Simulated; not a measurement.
A geometry relaxed with PBE0-D4/def2-TZVP run with an electronic-structure code, charge 0, multiplicity 1:

```xyz
2

Si     0.9650     0.0000     0.0000
S     -0.9650     0.0000     0.0000
```

**Question.** Write the SMILES and the bond lengths and angles.

**Answer.** `[Si-]#[S+]`
Bond lengths (Å): Si1–S2 1.930.
